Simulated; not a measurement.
The numbers below are computed, except where a source is named.
Task: Species: Es. Configuration: [Rn] 5f11 7s2 (the NIST ground configuration). Code: a radial shooting solver on a logarithmic mesh with Libxc functionals. Model: Dirac Kohn-Sham, PBE, spin-unpolarised, spherical densities, point nucleus; open shells are shared between the two j in proportion to 2j + 1.

Spin-orbit splittings of the eigenvalues, e(l+1/2) - e(l-1/2), with zeta = 2 splitting/(2l+1) and mean radii in bohr:

shell  occ.  splitting (eV)  zeta (eV)  <r> j=l-1/2  <r> j=l+1/2
2p        6               ?          ?      0.04023      0.05148
3p        6            1305      870.3       0.1228       0.1430
3d       10           252.3      100.9       0.1227       0.1285
4p        6           352.7      235.2       0.2808       0.3193
4d       10           62.85      25.14       0.3133       0.3243
4f       14           17.34      4.955       0.3076       0.3129
5p        6           90.46      60.31       0.5963       0.6775
5d       10           13.39      5.354       0.7427       0.7707
5f       11           1.780     0.5085        1.140        1.193
6p        6           13.75      9.164        1.431        1.720

Estimate the 2p splitting.

Result: 5558 eV (zeta = 3705 eV).

Run time: the run behind this took 0.23 s (wall time) on one thread (processor not recorded).
